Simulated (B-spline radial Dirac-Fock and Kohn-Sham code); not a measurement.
These are calculated numbers from a radial B-spline solver; the model is ΔSCF Dirac-Fock with Breit, self-energy and vacuum polarisation, finite nucleus, configuration average. Correlation and solid-state effects are left out.

Q: An atom or ion in its tabulated ground configuration has these computed binding energies (the last is its least bound level). Which is it?

```
level  binding energy (eV)
   1s              98524.2
   2s              20264.7
2p1/2              19561.4
   3s               6966.3
3d3/2               5564.6
3d5/2               5437.1
   4p               3042.6
```

A: At⁵¹⁺: Z = 85 with 34 electrons, [Ar] 3d10 4s2 4p4. The hydrogen-like estimate √(E/Ry) = 85.1 for the K level lies 0.1 above Z (screening lowers it, relativity raises it); the outermost level, at 3042.6 eV, fixes the charge.

Q: Identify the element and charge state from the binding energies below (tabulated ground configuration; the least bound level is included).

| level | binding energy (eV) |
| --- | --- |
| K | 109567.6 |
| L1 | 22656.7 |
| L2 | 21891.9 |
| M2 | 7362.1 |
| M5 | 5914.1 |
| N3 | 3194.7 |
| N4,5 | 2948.8 |

A: Ac⁵²⁺: Z = 89 with 37 electrons, [Kr] 4d1. The hydrogen-like estimate √(E/Ry) = 89.7 for the K level lies 0.7 above Z (screening lowers it, relativity raises it); the outermost level, at 2948.8 eV, fixes the charge.

Q: An atom or ion in its tabulated ground configuration has these computed binding energies (the last is its least bound level). Which is it?

```tsv
level	binding energy (eV)
1s	64834.5
2s	13890.8
2p1/2	13404.8
2p3/2	12351.7
3s	5332.8
3p1/2	5132.8
3d	4594.3
```

A: Yb⁵¹⁺: Z = 70 with 19 electrons, [Ar] 3d1. The hydrogen-like estimate √(E/Ry) = 69.0 for the K level lies 1.0 below Z (screening lowers it, relativity raises it); the outermost level, at 4594.3 eV, fixes the charge.

Q: An atom or ion in its tabulated ground configuration has these computed binding energies (the last is its least bound level). Which is it?

```csv
level,binding energy (eV)
M4,5970.7
N5,1358.5
N6,881.3
N7,853.2
P3,58.27
"P4,5",17.82
Q1,17.54
```

A: Hs⁺: Z = 108 with 107 electrons, [Rn] 5f14 6d5 7s2.

Q: Identify the element and charge state from the binding energies below (tabulated ground configuration; the least bound level is included).

| level | binding energy (eV) |
| --- | --- |
| L3 | 5940.6 |
| M3 | 1401.9 |
| M4 | 1117.6 |
| N1 | 504.8 |
| N2 | 441.4 |
| N4 | 314.9 |
| N5 | 311.4 |

A: Ce¹²⁺: Z = 58 with 46 electrons, [Kr] 4d10.
